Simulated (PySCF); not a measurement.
## Relativistic effects on the NMR shieldings of `CC#[N]->[Tc]([CH3])(=[O])(=[O])=[O]`, C3H6NO3Tc

Bonds: Tc1-C2 2.062 Å, Tc1-N6 2.849 Å, Tc1-O12 1.669 Å, Tc1-O13 1.669 Å, Tc1-O14 1.669 Å, N6-C7 1.154 Å, C7-C8 1.451 Å. C2 carries H3, H4, H5; C8 carries H9, H10, H11.

Level of theory for the GIAO shieldings: PBE0/pcSseg-1 (x2c-TZVPall-2c with s functions decontracted on Tc), no solvent, Gaussian nuclear model, PBE0-D3(BJ)/def2-SVP geometry (PySCF 2.14.0).

Equivalent atoms are averaged.

Isotropic shieldings, spin-free X2C:
| atoms | σ (ppm) |
| --- | --- |
| Tc1 | -2132 |
| O12/O13/O14 | -921.2 |
| N6 | -21.0 |
| C2 | 161.9 |
| C7 | 68.0 |
| C8 | 183.3 |
| H3/H4/H5 | 29.71 |
| H9/H10/H11 | 29.56 |

(1) What does spin–orbit coupling add to each value?

(2) How much does spin–orbit coupling lower the total energy, and what happens to the HOMO–LUMO gap?

## Answers

(1) 
```tsv
atoms	place against the nearest atom past Zn	spin change	σ, full (ppm)
Tc1	itself	+460	-1672
O12/O13/O14	bonded	+5.5	-915.7
N6	bonded	-1.1	-22.1
C2	bonded	+0.7	162.6
C7	2 bonds away	0.0	68.1
C8	3 bonds away	+0.4	183.7
H3/H4/H5	2 bonds away	-0.22	29.50
H9/H10/H11	4 bonds away	+0.02	29.58
```

Spin change: spin–orbit X2C less spin-free X2C; at a heavy nucleus it also holds the spin-dependent field terms, which shield all compounds of the element alike (a few ppm at F already). Among H and C the largest spin change is at C2 (bonded): shielded by 0.7 ppm, so its chemical shift falls against a spin-free estimate.

(2) With screened-nuclear spin–orbit coupling the energy falls by 8.4 eV, nearly all of it in the cores of the heavy atoms; the gap goes from 6.12 to 6.08 eV.

Run times: of two timed runs behind this (inputs of 14 atoms), the shorter needed 82 s of wall time and the longer 5.8 min, on one thread of Arm Neoverse V2. The hosts were shared with other jobs, which can slow a run.
